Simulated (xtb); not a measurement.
dithiopyranylidene (C₁₀H₈S₂), SMILES C1=CC(=C2C=CSC=C2)C=CS1. All values are semi-empirical tight-binding results from xtb (GFN2-xTB unless named), good for trends rather than for accurate numbers. Geometry optimised at GFN2-xTB.

Optimised geometry:

```xyz
20

C      2.7944     0.0517    -1.3270
C      1.4607     0.0856    -1.2214
C      0.6948     0.0313     0.0000
C     -0.6948    -0.0313     0.0000
C     -1.4607    -0.0856    -1.2214
C     -2.7944    -0.0517    -1.3270
S     -3.9171     0.0696     0.0000
C     -2.7944    -0.0517     1.3270
C     -1.4607    -0.0856     1.2214
C      1.4607     0.0856     1.2214
C      2.7944     0.0517     1.3270
S      3.9171    -0.0696     0.0000
H      3.2931     0.1008    -2.2811
H      0.9255     0.1802    -2.1544
H     -0.9255    -0.1802    -2.1544
H     -3.2931    -0.1008    -2.2811
H     -3.2931    -0.1008     2.2811
H     -0.9255    -0.1802     2.1544
H      0.9255     0.1802     2.1544
H      3.2931     0.1008     2.2811
```
Charge 0, spin multiplicity 1.

Question: Estimate the properties. (An estimate is asked for; the answer gives what the named calculation found.)

Answer: 
- point group as xtb finds it = C2h
- orbital gap = 1.58 eV
- zero-point energy = 89.8 kcal/mol
- G − E(el) at 298.15 K (modified RRHO) = 66.7 kcal/mol
- static polarisability (D4 model) = 147.4 bohr³
- solvation energy, GFN2-xTB/ALPB(water) = 0.9 kcal/mol
- solvation energy, GFN2-xTB/ALPB(toluene) = -9.3 kcal/mol

Computed atomic charges and the Wiberg bond orders between heavy atoms:
charges (e) C1 -0.01, C2 -0.04, C3 -0.01, C4 -0.01, C5 -0.04, C6 -0.01, S7 -0.08, C8 -0.01, C9 -0.04, C10 -0.04, C11 -0.01, S12 -0.08, H13 0.04, H14 0.04, H15 0.04, H16 0.04, H17 0.04, H18 0.04, H19 0.04, H20 0.04. Bond orders C1–C2 1.74, C2–C3 1.15, C3–C4 1.42, C4–C5 1.15, C5–C6 1.74, C6–S7 1.09, S7–C8 1.09, C4–C9 1.15, C8–C9 1.74, C3–C10 1.15, C10–C11 1.74, C1–S12 1.09, C11–S12 1.09.
